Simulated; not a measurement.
A set of 12 reactions (ligand exchange), with CCSD(T)/CBS values in kJ/mol:

```json
{"reaction": "`CC(F)[SiH2]F` + `CN[SiH3]` → `CN([SiH3])[SiH2]F` + `CCF`", "ΔE": "-105.0"}
{"reaction": "`CC[CH](C)[AlH2]` + `OC[SiH2][SiH3]` → `[AlH2][O]C[SiH2][SiH3]` + `CCCC`", "ΔE": "-166.7"}
{"reaction": "`C=CS[Si](F)(F)F` + `F[Si](F)(F)S` → `F[Si](F)(F)S[Si](F)(F)F` + `C=CS`", "ΔE": "3.0"}
{"reaction": "`[F][GeH2][InH2]` + `[NH2][GaH][OH]` → `[OH][GaH][NH][InH2]` + `[F][GeH3]`", "ΔE": "6.1"}
{"reaction": "`F[SiH2]CC[SiH3]` + `[SH][AlH][SH]` → `[SiH3][S][AlH][SH]` + `CC[SiH2]F`", "ΔE": "-75.3"}
{"reaction": "`[AlH2][SiH2]O[SiH3]` + `C[CH2][AlH][OH]` → `C[CH2][AlH][O][SiH3]` + `O[SiH2][AlH2]`", "ΔE": "-6.9"}
{"reaction": "`CNBO` + HBr → `CNBBr` + H₂O", "ΔE": "22.4"}
{"reaction": "`[AlH2][CH]1[SiH2]B1[SiH3]` + `BN` → `B[NH][AlH2]` + `[SiH3]B1C[SiH2]1`", "ΔE": "11.6"}
{"reaction": "`O[SiH]([SiH3])S` + `CB(O)S` → `CB(S)O[SiH3]` + `O[SiH2]S`", "ΔE": "-91.6"}
{"reaction": "`BS[SiH2][SiH2]C` + `S[SiH2]Cl` → `C[SiH2]S[SiH2]Cl` + `BS[SiH3]`", "ΔE": "-62.8"}
{"reaction": "`CC(F)[SiH2]F` + `BCS` → `BCS[SiH2]F` + `CCF`", "ΔE": "-92.1"}
{"reaction": "`FB([SiH3])Br` + `NC[SeH]` → `NC[Se][SiH3]` + `FBBr`", "ΔE": "-89.2"}
```

Gas-phase electronic energies from the program, PBE0-D4/def2-TZVP geometries. CBS: MP2 limit from def2 TZ/QZ plus the TZ coupled-cluster correction, frozen cores. This one scheme is used for every species. DFT in def2-TZVPP. B3LYP here is the variant with VWN-RPA as its local correlation; programs differ in this. Elements past krypton have def2 core potentials. For Br, Ga, Ge, In, Se outer-core shells are correlated without core-valence functions, which leaves a few kJ/mol of doubt a bond. Scalar relativity is left out up to krypton. Each species was taken in one conformer, which may not be the lowest. Close contacts that the SMILES don't draw, and that count in the energies: H···Al 1.99 Å in `[AlH2][CH]1[SiH2]B1[SiH3]`.

Task: Give the mean, mean absolute and largest difference (level minus CCSD(T)/CBS, kJ/mol) for: r2SCAN-D4, B3LYP-D4, ωB97X-V, ωB97M-V, B2PLYP, PBE, MP2/def2-TZVPP, CCSD/def2-TZVPP, CCSD(T)/def2-TZVPP, MP2/def2-QZVPP, SCS-MP2/def2-QZVPP, HF/CBS(def2), MP2/CBS(def2), CCSD/CBS(def2). (Estimate.)

Result: The calculation gave: 
```
             level  mean  mean absolute  largest
         r2SCAN-D4   2.9            4.6      9.0
          B3LYP-D4   1.8            4.6     11.5
           ωB97X-V   2.9            3.5      9.2
           ωB97M-V   2.2            3.4     10.7
            B2PLYP  -0.3            3.6      9.7
               PBE   9.0            9.7     26.2
    MP2/def2-TZVPP  -4.1            4.1     -9.2
   CCSD/def2-TZVPP   0.3            3.0     -7.4
CCSD(T)/def2-TZVPP   0.5            2.0      5.0
    MP2/def2-QZVPP  -4.6            4.7    -10.2
SCS-MP2/def2-QZVPP  -4.4            4.7    -12.2
      HF/CBS(def2)  -5.9           10.4    -29.2
     MP2/CBS(def2)  -4.6            5.0    -11.4
    CCSD/CBS(def2)  -0.2            1.7     -4.8
```

The largest T1 diagnostic in the set is 0.016, for `[OH][GaH][NH][InH2]` (customary mark 0.02).

CCSD(T)/CBS is a level of theory with its own doubt, and the functionals carry their triple-zeta basis error, so these figures describe this set and don't rank the functionals.

Wall-clock times of runs on species here (2 to 16 atoms): PBE0-D4/def2-TZVPP single point (46 runs), 0.2 to 7.5 s each on 2 to 4 threads, plus one NVIDIA H100 GPU for 2 of the runs; r2SCAN-D4/def2-TZVPP single point (46 runs), 0.45 to 8.5 s each on 2 to 4 threads, plus one NVIDIA H100 GPU for 2 of the runs; B97M-V/def2-TZVPP single point (37 runs), 0.55 to 16 s each on 2 to 4 threads, plus one NVIDIA H100 GPU for one of the runs; CCSD(T)/def2-QZVPP single point (7 runs), 1.4 s to 5.6 min each on 2 to 4 threads, plus one NVIDIA H100 GPU for 3 of the runs; PBE0-D4/def2-TZVP relaxation (46 runs), 0.8 to 91 s each on 2 to 4 threads, plus one NVIDIA H100 GPU for 3 of the runs; PBE0-D4/def2-TZVP vibrational analysis (37 runs), 0.8 s to 3.9 min each on 2 to 4 threads, plus one NVIDIA H100 GPU for 2 of the runs. They ran on various AMD EPYC, Arm Neoverse and Intel Xeon processors (where recorded). Some hosts and some GPUs were shared, so the times are rough. The program was a development build.
